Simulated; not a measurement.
`[F][SbH][F]` + CH₃OH → `C[O][SbH][F]` + H–F  (ligand exchange at the Sb–F bond)

Gas-phase electronic energies from the program, PBE0-D4/def2-TZVP geometries. CBS: MP2 limit from def2 TZ/QZ plus the TZ coupled-cluster correction, frozen cores. This one scheme is used for every species. Functionals use def2-TZVPP. HSE06 is defined as in plane-wave codes. Elements past krypton have def2 core potentials. For Sb outer-core shells are correlated without core-valence functions, which leaves a few kJ/mol of doubt a bond. Each species was taken in one conformer, which may not be the lowest.

| level | ΔE (kJ/mol) | difference from CCSD(T)/CBS |
| --- | --- | --- |
| LDA (SPW92) | 18.3 | 2.2 |
| revPBE-D4 | 21.3 | 5.2 |
| r2SCAN0-D4 | 23.9 | 7.8 |
| ωB97X-V | 26.2 | 10.1 |
| BLYP | 35.6 | 19.5 |
| HSE06 | 26.8 | 10.7 |
| CAM-B3LYP | 31.8 | 15.7 |
| HF/def2-SVP | 33.6 | 17.5 |
| HF/CBS(def2) | 38.2 | 22.1 |
| MP2/CBS(def2) | 11.0 | -5.1 |
| CCSD(T)/CBS | 16.1 | 0 |

(1) What do rigid-rotor, harmonic-oscillator terms from PBE0-D4/def2-TZVP frequencies (298.15 K, 1 bar) make of the CCSD(T)/CBS value? (An estimate is asked.)

Largest T1 diagnostic among the species: 0.015.

Answers

(1) The calculation gave: ΔZPE = -5.5 kJ/mol, ΔH = +13.4 kJ/mol, ΔS = -19 J/(mol·K), ΔG = +19.2 kJ/mol.

Leaving LDA and LC-ωPBE aside and taking each functional with its dispersion term where it has one, the values, not all of them listed here, spread over 11.9 kJ/mol, from PBE-QIDH to B97M-V. LDA lies −10.7 kJ/mol from PBE without D4. In def2-TZVPP, CCSD(T) changes the Hartree–Fock value by −20.6 kJ/mol (the triples alone add −3.1 kJ/mol) and MP2 changes it by −25.8 kJ/mol.

CCSD(T)/CBS has its own doubt, a few kJ/mol and more with outer-core shells, so smaller differences from it don't rank the levels.

Wall times of runs on species here (2 to 8 atoms): CCSD(T)/def2-SVP single point (4 runs), 0.15 to 5.5 s each; PBE-D4/def2-TZVPP single point (4 runs), 0.2 to 2.6 s each; PBE0-D4/def2-TZVPP single point (4 runs), 0.15 to 2.6 s each; B97M-V/def2-TZVPP single point (4 runs), 0.45 to 7.5 s each; PBE0-D4/def2-TZVP relaxation (4 runs), 0.76 to 45 s each; PBE0-D4/def2-TZVP vibrational analysis (4 runs), 1.2 s to 1.7 min each. They ran on 2 threads (processor not recorded). The program was a development build.
